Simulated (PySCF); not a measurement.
# Structure elucidation problem

An unknown has the formula C5H7FNPSi. Its calculated NMR data are:

$^{1}$H NMR (300 MHz, computed): δ 8.72 (m, 1H), 4.74 (m, 3H), 2.85 (s, 3H).

$^{13}$C{$^{1}$H} NMR (computed): δ 175.5 (C), 171.2 (C), 153.7 (CH), 140.1 (C), 29.4 (CH3).

Computational details: NMR shieldings at PBE0/pcSseg-1/GIAO, coordinates at the GFN2-xTB level, in PySCF 2.14 (one averaged value for each set of equivalent atoms, non-relativistic, no solvent, one computed conformer).

Shifts are taken against calculated references (same method and geometry level): TMS for $^{1}$H (σ = 31.72 ppm), $^{13}$C (σ = 186.93 ppm).

Propose a structure and justify it.

## Answers


5 carbon signals for 5 carbons: no two carbons are equivalent. Carbon types of the structure: 3 × C, 1 × CH, 1 × CH3, leaving 3 H on heteroatoms. δC 175.5: aromatic carbon bearing fluorine; σ withdrawal by the attached heteroatom moves it downfield of the ring CH carbons. δC 171.2: substituted aromatic carbon next to a ring nitrogen. δC 153.7: aromatic CH. δC 140.1: substituted aromatic carbon. δC 29.4: methyl carbon on an aromatic ring; saturated and bonded to C and H only. δH 8.72: hydrogen on an aromatic CH; aromatic region. δH 2.85: hydrogen on a methyl carbon on an aromatic ring; benzylic-type position, deshielded by the ring.

The compound is SMILES Cc1cpc([SiH3])c(F)n1.

The data come from this structure; uniqueness wasn't tested.

Splittings by $^{19}$F and $^{31}$P in the carbon and heteronuclear signals aren't shown, as no couplings were computed. Shifts are as computed. Against solution values, carbons near 30 ppm lie about +3 ppm off and those near 130 ppm about +5 ppm. Of 1211 compounds with measured shifts, 218 miss one by over three times the rms of a fit or turn the order of signals round; such compounds aren't used in these exercises. Multiplicities follow the n + 1 count of equivalent neighbours, as no J values were calculated; m marks all less simple cases, F and P coupling included.

The PBE0/pcSseg-1 NMR shielding run behind this (16 atoms in its input) took 1.8 min on one thread (processor not recorded).
